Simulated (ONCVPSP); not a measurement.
## Cutoff test, Cr (Z = 24), ONCV

ONCVPSP 4.0.1 input, shortened (lines: element, Z, core and valence counts, functional; n l f; lmax; l rc ep ncon nbas qcut; lloc lpopt rc5 dvloc0; l nproj debl; icmod fcfact rcfact), PBE, scalar-relativistic:

```
  Cr 24.00    3    5        4      upf
    1    0    2.00
    2    0    2.00
    2    1    6.00
    3    0    2.00
    3    1    6.00
    3    2    5.00
    4    0    0.50
    4    1    0.50
    2
    0    1.70    0.00    4    7    8.40
    1    1.40    0.00    4    7    8.20
    2    1.50    0.00    4    8   11.00
    4    5    1.05    1.00
    0    2    1.40
    1    2    3.50
    2    2    1.10
    3    5.00    1.60
```

For each optimised wave give the share of its norm inside rc, the residual kinetic energy above qcut (Ha) and the cutoffs (Ha) for errors of 10, 1, 0.1 and 0.01 mHa per electron.

```
         wave  norm inside rc  residual KE  10 mHa  1 mHa  0.1 mHa  0.01 mHa
           3s           0.975      5.9e-08     7.2   16.6     22.9      27.2
           4s           0.061      8.8e-08     5.2   13.3     22.3      27.6
           3p           0.869      1.4e-05    19.9   25.6     30.1      35.8
           4p           0.013      5.7e-07    10.6   17.6     23.7      28.7
           3d           0.625      2.9e-06    35.7   43.5     49.8      55.1
d projector 2           0.162      1.2e-06    35.7   44.4     51.1      56.4
```

The occupied waves need 43 Ha and 50 Ha for 1 and 0.1 mHa. 1 of 4 tests not solved or not reliable.

Time and hardware: the ONCVPSP run behind this needed 14 s of wall time on one thread (processor not recorded).
